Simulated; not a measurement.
Results at the PBE0-D4/def2-TZVP geometry: HOMO energy (PBE0/def2-TZVPP) -7.46 eV; LUMO energy (PBE/def2-TZVPP) -2.48 eV; HOMO energy (PBE/def2-TZVPP) -5.96 eV.

Each molecule was computed in one conformer, which needn't be the lowest.

Question: Which molecule gave them?
A. `C[N](C)[In]([OH])[Cl]`
B. `[F][InH][SeH]`
C. `C[O][In]([SH])[O]C(C)C`
D. `[NH2][In]([NH2])[NH2]`

Answer: C. The others give `[F][InH][SeH]`: -7.52, -2.30, -6.40; `C[N](C)[In]([OH])[Cl]`: -6.45, -2.57, -5.20; `[NH2][In]([NH2])[NH2]`: -6.77, -1.50, -5.38.

Wall times of runs on species here: PBE0-D4/def2-TZVP vibrational analysis (2 runs), 79 s to 1.9 min each. They ran on 2 to 4 threads of AMD EPYC 7R13 or Intel Xeon 6975P-C. Shared hosts; development build.
